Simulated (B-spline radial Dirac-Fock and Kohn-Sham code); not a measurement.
Auger decay of the L1 hole in Rf⁺

System: Rf⁺, configuration [Rn] 5f14 6d1 7s2 (predicted ground configuration).

Calculated with a B-spline atomic structure program, using a relativistic independent-particle model: LDA orbitals of the hole state, radiative multipoles to third order, Auger rates from the Coulomb interaction with a continuum orbital, Dirac-Fock energies. Kinetic energies are configuration averages from the vacuum level; the two-hole energies are estimated from single-hole states.

```
transition  kinetic energy (eV)  width (meV)  share (%)
   L1-L3M2                189.2          376        2.7
   L1-L2N6                224.3          193        1.4
   L1-L2N7                248.3          258        1.9
   L1-L2O1                412.7          103        0.7
   L1-L3M3               1923.9          396        2.8
   L1-L3M4               2600.2         3270       23.5
   L1-L3M5               2928.9         3750       26.9
   L1-L3N1               5756.8          252        1.8
   L1-L3N2               5970.1          102        0.7
   L1-L3N3               6455.4          109        0.8
   L1-L3N4               6789.1          587        4.2
   L1-L3N5               6875.6          664        4.8
   L1-L3N6               7324.8          306        2.2
   L1-L3N7               7348.9          354        2.5
   L1-L3O4               7874.2          128        0.9
   L1-L3O5               7894.0          142        1.0
   L1-M1M1              14462.8          100        0.7
   L1-M1M2              14939.6          216        1.6
   L1-M1M3              16651.5          266        1.9
   L1-M1M4              17332.3          184        1.3
   L1-M1M5              17648.4          202        1.5
   L1-M2M5              18100.8         98.4        0.7
   L1-M4M5              20501.5          258        1.9
   L1-M1N3              21141.7         73.3        0.5
```

Coster-Kronig rates are the weakest part of this model and often come out 1.5 to 2.5 times too large. The listed channels hold 89 % of the non-radiative rate. Summed by principal shells, of 13.9 eV in all: LLM 56.0 %, LLN 20.3 %, LMM 10.4 %, LLO 5.7 %, LMN 4.9 %, LMO 1.2 %.
